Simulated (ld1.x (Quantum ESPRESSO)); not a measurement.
**PBE PAW dataset for cobalt, scalar-relativistic all-electron reference.**

Input for ld1.x (Quantum ESPRESSO) 7.5:

```
&input
   title='Co', zed=27., rel=1, dft='PBE', iswitch=3,
   config='[Ar] 3d7 4s1 4p0',
   nld=3, rlderiv=1.90, eminld=-7.0, emaxld=5.0, deld=0.02
 /
 &inputp
   pseudotype=3, lpaw=.true., tm=.true., lloc=-2, rcloc=1.00,
   nlcc=.true., new_core_ps=.true., rcore=0.60,
   which_augfun='PSQ', rmatch_augfun_nc=.true.,
   file_pseudopw='Co.UPF', file_wfcaegen='ae.wfc', file_wfcncgen='nc.wfc', file_beta='beta', file_chi='chi', file_wfcusgen='us.wfc'
 /
6
4S  1  0   1.00   0.00  1.05  1.05  0.0
4S  1  0   0.00  -0.50  1.05  1.05  0.0
3P  2  1   6.00   0.00  1.30  1.75  0.0
4P  3  1   0.00   0.00  1.30  1.75  0.0
3D  3  2   7.00   0.00  1.20  1.25  0.0
3D  3  2   0.00  -0.75  1.20  1.25  0.0
 &test
   configts(1)='3p6 3d7 4s1 4p0'
 /
```

Command:

```bash
ld1.x < Co.in > Co.out
```

Resulting log (shortened: banner, matrices, multipoles, cross overlaps and the repeated all-electron block are left out):

```
[... start of the log left out ...]

     s(1S/1S) =  1.000000  <r> =   0.0562  <r2> =    0.0042  r(max) =   0.0366
     s(2S/2S) =  1.000000  <r> =   0.2555  <r2> =    0.0770  r(max) =   0.2131
     s(2P/2P) =  1.000000  <r> =   0.2250  <r2> =    0.0622  r(max) =   0.1723
     s(3S/3S) =  1.000000  <r> =   0.7740  <r2> =    0.6920  r(max) =   0.6648
     s(3P/3P) =  1.000000  <r> =   0.8165  <r2> =    0.7870  r(max) =   0.6816
     s(3D/3D) =  1.000000  <r> =   1.0473  <r2> =    1.4566  r(max) =   0.6648
     s(4S/4S) =  1.000000  <r> =   2.6229  <r2> =    7.8930  r(max) =   2.2071
     s(4P/4P) =  1.000000  <r> =   3.3624  <r2> =   13.0775  r(max) =   2.7640

     ------------------------ End of All-electron run ------------------------

     --------------------- Generating PAW atomic setup --------------------

      Generating local potential from pseudized AE potential:
      Matching radius rcloc =   1.0000
      Enforcing V''(0)=0 (lloc=-2)

      Local pseudo, rcloc= 1.004 Estimated cut-off energy=    31.28 Ry

      Computing core charge for nlcc:

       r > 0.60 : true rho core
      Core charge pseudized with two Bessel functions
      Integrated core pseudo-charge :   3.17
      Wfc-us  3P rcutus= 1.740  Estimated cut-off energy=    28.93 Ry
      Wfc-us  4P rcutus= 1.740  Estimated cut-off energy=    22.32 Ry
      Wfc-us  3D rcutus= 1.258  Estimated cut-off energy=    72.85 Ry
      Wfc-us  3D rcutus= 1.258  Estimated cut-off energy=    75.89 Ry

 %%%%%%%%%%%%%%%%%%%%%%%%%%%%%%%%%%%%%%%%%%%%%%%%%%%%%%%%%%%%%%%%%%%%%%%%%%%%%%
     Error in routine invmat (1):
     error in DGETRF
 %%%%%%%%%%%%%%%%%%%%%%%%%%%%%%%%%%%%%%%%%%%%%%%%%%%%%%%%%%%%%%%%%%%%%%%%%%%%%%

     stopping ...
```

The run stopped because a PAW channel has rcut = rcutus, so it is not pseudised and its block of the matrix B = ⟨φ|χ⟩ is zero.

The run took about 0.08 s on one core of a shared server CPU.
